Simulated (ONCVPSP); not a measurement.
# Building the ONCV potential for Ti (Z = 22) (PBE, scalar-relativistic).

The input file (ONCVPSP 4.0.1):

```
# ATOM AND REFERENCE CONFIGURATION
# atsym  z   nc   nv     iexc    psfile
  Ti 22.00    5    3        4      upf
#
#   n    l    f
    1    0    2.00
    2    0    2.00
    2    1    6.00
    3    0    2.00
    3    1    6.00
    3    2    2.00
    4    0    1.00
    4    1    1.00
#
# PSEUDOPOTENTIAL AND OPTIMIZATION
# lmax
    2
#
#   l,   rc,      ep,       ncon, nbas, qcut
    0    3.05    0.00    4    8    2.10
    1    2.80    0.00    4    7    2.60
    2    2.55    0.00    4    9    5.70
#
# LOCAL POTENTIAL
# lloc, lpopt,  rc(5),   dvloc0
    2    5    2.55    0.00
#
# VANDERBILT-KLEINMAN-BYLANDER PROJECTORs
# l, nproj, debl
    0    2    1.10
    1    1    1.30
    2    0    1.10
#
# MODEL CORE CHARGE
# icmod, fcfact, rcfact
    0    0.00    0.00
#
# LOG DERIVATIVE ANALYSIS
# epsh1, epsh2, depsh
   -2.00    5.00    0.02
#
# OUTPUT GRID
# rlmax, drl
    6.00    0.01
#
# TEST CONFIGURATIONS
# ncnf
    4
# nvcnf
#   n    l    f
    3
    3    2    2.00
    4    0    2.00
    4    1    0.00
#
    3
    3    2    2.00
    4    0    1.00
    4    1    0.00
#
    3
    3    2    2.00
    4    0    0.00
    4    1    0.00
#
    3
    3    2    1.00
    4    0    2.00
    4    1    0.00
#
```

Command:

```bash
oncvpsp.x < Ti.dat > Ti.out
```

The program printed (shortened: citation, most of the input echo, consistency checks and plot data are left out):

```
ONCVPSP  (Optimized Norm-Conservinng Vanderbilt PSeudopotential)
scalar-relativistic version 4.0.1

#   n    l    f        energy (Ha)
    1    0    2.00    -1.7897807E+02
    2    0    2.00    -1.9779789E+01
    2    1    6.00    -1.6374060E+01
    3    0    2.00    -2.3509114E+00
    3    1    6.00    -1.4772352E+00
    3    2    2.00    -2.0159744E-01
    4    0    1.00    -1.9197930E-01
    4    1    1.00    -7.6244600E-02

Reference configufation results
  iterations    24
  all-electron total energy (Ha)   -8.53451395D+02

Begin loop to  construct optimized pseudo wave functions
and semi-local pseudopoentials for all angular momenta

   Wellstate for l =  0  n =  6
     eigenvalue =   0.9080
     asymptotic potential =   1.4080
     half-point radius =  6.4282

Calculating optimized projector #   1

 for l=   0

    Fraction of norm inside rc  0.427281
    Optimizing pswf for qcut=   2.10 a_B^-1,  ecut=   2.20 Ha
    Residual kinetic energy error=  1.28D-03 Ha

    Energy error per electron        Cutoff
         Ha          eV             Ha
         0.01000     0.27211        1.22
         0.00100     0.02721        2.61
         0.00010     0.00272       14.93
         0.00001     0.00027       18.93

Calculating optimized projector #   2

 for l=   0

    Fraction of norm inside rc  0.156524
    Optimizing pswf for qcut=   2.10 a_B^-1,  ecut=   2.20 Ha
    Residual kinetic energy error=  3.17D-02 Ha

    Energy error per electron        Cutoff
         Ha          eV             Ha
         0.01000     0.27211        2.67
         0.00100     0.02721        7.10
         0.00010     0.00272       20.17
         0.00001     0.00027       24.31

Calculating optimized projector #   1

 for l=   1

    Fraction of norm inside rc  0.140787
    Optimizing pswf for qcut=   2.59 a_B^-1,  ecut=   3.37 Ha
    Residual kinetic energy error=  3.92D-05 Ha

    Energy error per electron        Cutoff
         Ha          eV             Ha
         0.01000     0.27211        0.48
         0.00100     0.02721        1.12
         0.00010     0.00272        2.81
         0.00001     0.00027       13.02

Calculating optimized projector #   1

 for l=   2

    Fraction of norm inside rc  0.868952
    Optimizing pswf for qcut=   5.69 a_B^-1,  ecut=  16.21 Ha
    Residual kinetic energy error=  2.10D-05 Ha

    Energy error per electron        Cutoff
         Ha          eV             Ha
         0.01000     0.27211       11.12
         0.00100     0.02721       13.22
         0.00010     0.00272       15.00
         0.00001     0.00027       24.16

Construct Vanderbilt / Kleinmman-Bylander projectors

B matrix Hermiticity error, ll=   0
   1   2   -2.9843E-05

  Orthonormal projector coefficients  5.5703E+00  1.3522E+00

Pseudoatom total energy   -3.074425

Diagnostic tests using Vanderbilt-Kleinman-Bylander pseudopotentials
  1 or more projectors used as specified by nproj input data

   l    rcore       rmatch      e in        delta e   norm test  slope test

   0   3.0546487   3.1473944  -0.1919793  -0.0000003   1.0000041   1.0000107
   0   3.0546487   3.1473944   0.9080207  -0.0000012   1.0004867   1.0004867

   1   2.8092445   2.8945392  -0.0762446   0.0000003   1.0000029   1.0000012

   2   2.5528297   2.6303391  -0.2015974  -0.0000002   0.9999991   1.0000030

 Testing for bound ghosts
   n   l    E NL Schr. Eq   E Basis Diag.   E Cutoff

   1   0       -0.191980       -0.191062     27.96

   2   1       -0.076244       -0.064676     19.23

 Testing for highly-localized positive-energy ghosts
       l    <radius>/rc     E Basis Diag.   E Cutoff

       0        0.202593        1.099524     27.96  WARNING - GHOST(+)

       1        0.910947        0.839058     19.23  WARNING - GHOST(+)

Test configuration 0

   n   l     f        eae           eps        diff
   1   0  2.0000 -178.97807165
   2   0  2.0000  -19.77978906
   2   1  6.0000  -16.37406043
   3   0  2.0000   -2.35091144
   3   1  6.0000   -1.47723523
   3   2  2.0000   -0.20159744   -0.20159764   -2.04D-07
   4   0  1.0000   -0.19197930   -0.19197964   -3.36D-07
   4   1  1.0000   -0.07624460   -0.07624430    2.99D-07

    Total energies and differences
      AE_ref= -8.53451395D+02  AE_tst= -8.53451395D+02  dif=  0.00D+00
      PS_ref= -3.07442542D+00  PS_tst= -3.07442542D+00  dif=  8.44D-15
      PSP excitation error= -8.44D-15

Test configuration 1

   n   l     f        eae           eps        diff
   1   0  2.0000 -178.92814636
   2   0  2.0000  -19.73206107
   2   1  6.0000  -16.32622220
   3   0  2.0000   -2.30174004
   3   1  6.0000   -1.42810959
   3   2  2.0000   -0.15651097   -0.15382962    2.68D-03
   4   0  2.0000   -0.16415853   -0.16441827   -2.60D-04

    Total energies and differences
      AE_ref= -8.53451395D+02  AE_tst= -8.53564434D+02  dif= -1.13D-01
      PS_ref= -3.07442542D+00  PS_tst= -3.18754956D+00  dif= -1.13D-01
      PSP excitation error=  8.48D-05

Test configuration 2

   n   l     f        eae           eps        diff
   1   0  2.0000 -179.19977875
   2   0  2.0000  -19.99822907
   2   1  6.0000  -16.59286259
   3   0  2.0000   -2.56945398
   3   1  6.0000   -1.69605428
   3   2  2.0000   -0.41776036   -0.41784023   -7.99D-05
   4   0  1.0000   -0.38038938   -0.37977878    6.11D-04

    Total energies and differences
      AE_ref= -8.53451395D+02  AE_tst= -8.53294436D+02  dif=  1.57D-01
      PS_ref= -3.07442542D+00  PS_tst= -2.91746771D+00  dif=  1.57D-01
      PSP excitation error=  1.21D-06

Test configuration 3

   n   l     f        eae           eps        diff
   1   0  2.0000 -179.52514372
   2   0  2.0000  -20.31618171
   2   1  6.0000  -16.91144416
   3   0  2.0000   -2.88664728
   3   1  6.0000   -2.01257144
   3   2  2.0000   -0.72322626   -0.72410500   -8.79D-04

    Total energies and differences
      AE_ref= -8.53451395D+02  AE_tst= -8.52795674D+02  dif=  6.56D-01
      PS_ref= -3.07442542D+00  PS_tst= -2.42321009D+00  dif=  6.51D-01
      PSP excitation error=  4.51D-03

Test configuration 4

   n   l     f        eae           eps        diff
   1   0  2.0000 -179.41539341
   2   0  2.0000  -20.24933549
   2   1  6.0000  -16.84087681
   3   0  2.0000   -2.77767747
   3   1  6.0000   -1.89458337
   3   2  1.0000   -0.58310936   -0.54420668    3.89D-02
   4   0  2.0000   -0.43861520   -0.43995729   -1.34D-03

    Total energies and differences
      AE_ref= -8.53451395D+02  AE_tst= -8.53206327D+02  dif=  2.45D-01
      PS_ref= -3.07442542D+00  PS_tst= -2.84526856D+00  dif=  2.29D-01
      PSP excitation error=  1.59D-02
```

The run took about 3.4 s on one core of a shared server CPU.
